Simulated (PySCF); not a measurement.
Cl5Nb (SMILES [Cl][Nb]([Cl])([Cl])([Cl])[Cl]), singlet, at a GFN2-xTB geometry (such geometries of metal compounds can be far from the true shape) (core potentials on Nb).

Input for PySCF:
```python
from pyscf import gto, scf, dft

mol = gto.Mole()
mol.atom = '''
    Nb    0.000000    0.000000    0.000000
    Cl    1.857890   -0.395840   -1.218984
    Cl    0.992610   -0.983746    1.832318
    Cl   -0.992610    0.983746   -1.832318
    Cl   -1.652178   -1.536142    0.070291
    Cl   -0.205712    1.931982    1.148693
'''
mol.basis = 'def2-svp'
mol.ecp = {'Nb': 'def2-svp'}
mol.charge = 0
mol.spin = 0
mol.verbose = 4
mol.build()

mf = dft.RKS(mol)
mf.xc = 'm062x'
mf = mf.density_fit(auxbasis='def2-universal-jkfit')
mf.kernel()
```

**Question.** What does this run give for the nuclear repulsion energy, Mulliken (on the basis functions themselves) charges in atom order, HOMO-LUMO gap, number of basis functions, total energy?

**Answer.** 
* **nuclear repulsion energy**: 691.9496 Eh
* **Mulliken (on the basis functions themselves) charges in atom order**: Nb1 0.68, Cl2 -0.11, Cl3 -0.18, Cl4 -0.18, Cl5 -0.11, Cl6 -0.11
* **HOMO-LUMO gap**: 7.07 eV
* **number of basis functions**: 121
* **total energy**: -2357.357153 Ha
